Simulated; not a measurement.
Charge is removed step by step from the 6p down level of Mt, starting from [Hg] 5f14 6p(up 3, down 3) 6d7 7s2. Method: non-relativistic Kohn-Sham, TPSS, spin-polarised, spherical densities, point nucleus; open shells are filled with parallel spins first (spin-orbit coupling, left out, can overturn this in heavy ions); meta-GGA in the generalised Kohn-Sham scheme; relativity is left out, which matters for an element this heavy; computed with a radial shooting solver on a logarithmic mesh with Libxc functionals.

removed (e)  E - E(0) (eV)  eigenvalue (eV)  E minus straight line (eV)
0                    0.000          -43.591                       0.000
0.125                5.529          -44.876                      -0.591
0.25                11.220          -46.191                      -1.020
0.375               17.078          -47.532                      -1.282
0.5                 23.104          -48.898                      -1.376
0.625               29.303          -50.287                      -1.297
0.75                35.677          -51.698                      -1.043
0.875               42.228          -53.129                      -0.612
1                   48.960          -54.580                       0.000

Removing the whole electron costs 48.960 eV by Delta-SCF, against 43.591 eV from minus the eigenvalue at the starting occupation. Slater's transition state (half an electron removed) gives 48.898 eV. Integrating minus the eigenvalue over the occupation (Janak's theorem) gives 48.960 eV. The mean slope of the eigenvalue, de/dn, is 11.0 eV per electron.

Timing: 9 timed runs behind this took 0.36 to 0.39 s of wall time each (median 0.37 s), on one thread (processor not recorded).
